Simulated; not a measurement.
Reaction (ligand exchange at the As–C bond): `[AsH2]CB1CC1` + NH₃ → `N[AsH2]` + `CB1CC1`

Isolated molecules relaxed with PBE0-D4/def2-TZVP; ΔE leaves out vibrations. CCSD(T)/CBS is the MP2 limit (def2-TZVPP, def2-QZVPP) plus CCSD(T) − MP2 in def2-TZVPP, frozen cores. This one scheme is used for every species. Functionals use def2-TZVPP. B3LYP here is the variant with VWN-RPA as its local correlation; programs differ in this. For As outer-core shells are correlated without core-valence functions, which leaves a few kJ/mol of doubt a bond. Scalar relativity is left out up to krypton. Each species was taken in one conformer, which may not be the lowest.

```
             level  ΔE (kJ/mol)
          B3LYP-D4         28.4
              PBE0         28.1
     HF/def2-TZVPP          7.5
   CCSD/def2-TZVPP         31.0
CCSD(T)/def2-TZVPP         35.5
     HF/def2-QZVPP          6.8
    MP2/def2-QZVPP         40.2
     MP2/CBS(def2)         40.5
```

**Question.** What does CCSD(T)/CBS give? (Estimate.)

**Answer.** Computed: +35.7 kJ/mol. The listed levels differ from it by -7.3, -7.6, -28.2, -4.7, -0.2, -28.9, 4.5, 4.8 kJ/mol.

Largest T1 diagnostic among the species: 0.011.

The D4 term adds +9.6 kJ/mol with B3LYP and +5.5 kJ/mol with PBE0; it sums over pairs of atoms, weighted by their polarisabilities, and B3LYP, whose exchange is more repulsive, gets the larger term. In def2-TZVPP, CCSD(T) changes the Hartree–Fock value by +27.9 kJ/mol (the triples alone add +4.5 kJ/mol) and MP2 changes it by +32.8 kJ/mol.

CCSD(T)/CBS has its own doubt, a few kJ/mol and more with outer-core shells, so smaller differences from it don't rank the levels.

Wall-clock times of runs on species here (4 to 13 atoms): PBE0-D4/def2-TZVPP single point (4 runs), 0.46 to 3.7 s each on 2 threads, plus one NVIDIA H100 GPU for one of the runs; PBE0-D4/def2-TZVP vibrational analysis (3 runs), 7.5 s to 1.9 min each on 2 threads. They ran on various AMD EPYC and Intel Xeon processors. The hosts and some GPUs were shared, and the program was a development build.
